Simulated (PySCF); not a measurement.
## Two-photon absorption: `InChI=1S/C5H4Cl4Si/c6-4-2-1-3(10-4)5(7,8)9/h1-2H,10H2`

Geometry:
```json
{"atom": "Cl1", "x (Å)": "-3.599", "y (Å)": "0.664", "z (Å)": "-0.619"}
{"atom": "C2", "x (Å)": "-1.962", "y (Å)": "0.412", "z (Å)": "-0.201"}
{"atom": "C3", "x (Å)": "-1.457", "y (Å)": "0.720", "z (Å)": "1.004"}
{"atom": "C4", "x (Å)": "-0.048", "y (Å)": "0.434", "z (Å)": "1.172"}
{"atom": "C5", "x (Å)": "0.587", "y (Å)": "-0.101", "z (Å)": "0.116"}
{"atom": "C6", "x (Å)": "2.003", "y (Å)": "-0.474", "z (Å)": "0.060"}
{"atom": "Cl7", "x (Å)": "2.810", "y (Å)": "0.417", "z (Å)": "-1.268"}
{"atom": "Cl8", "x (Å)": "2.149", "y (Å)": "-2.220", "z (Å)": "-0.313"}
{"atom": "Cl9", "x (Å)": "2.910", "y (Å)": "-0.160", "z (Å)": "1.554"}
{"atom": "Si10", "x (Å)": "-0.617", "y (Å)": "-0.322", "z (Å)": "-1.333"}
{"atom": "H11", "x (Å)": "-2.023", "y (Å)": "1.150", "z (Å)": "1.815"}
{"atom": "H12", "x (Å)": "0.430", "y (Å)": "0.653", "z (Å)": "2.115"}
{"atom": "H13", "x (Å)": "-0.315", "y (Å)": "0.545", "z (Å)": "-2.465"}
{"atom": "H14", "x (Å)": "-0.868", "y (Å)": "-1.720", "z (Å)": "-1.659"}
```

Computed, not measured: TDDFT PBE0/def2-SVPD excited states, vertical, gas phase (PySCF 2.14.0). Geometry: GFN2-xTB.

(1) Give the one- and two-photon strengths of the lowest singlets.

Answers

(1) δ for parallel linear polarisation; σ at the peak of a Lorentzian of half width 0.1 eV, single beam; Ω is circular over linear.
```tsv
state	E (eV)	f	photon λ (nm)	δ (au)	σ (GM)	Ω	main
S1	3.82	0.194	649	136	0.73	0.66	HOMO→LUMO 0.98
S2	4.82	0.000	514	1.58	0.01	1.50	HOMO−1→LUMO 0.97
S3	5.08	0.001	488	68.9	0.65	1.50	HOMO→LUMO+1 0.97
S4	5.33	0.003	465	11.6	0.12	1.04	HOMO−2→LUMO 0.99
S5	5.58	0.000	445	0.52	0.01	1.45	HOMO→LUMO+2 0.97
```

Among these, the strongest one-photon state is S1, the strongest two-photon state S1, with a dipole change of 1.2 D (relaxed, norm of the difference vector).

Timing: the PySCF run behind this (14 atoms in its input) took 64 s of wall time on one thread of Arm Neoverse V2. The host was shared, so the time is rough.
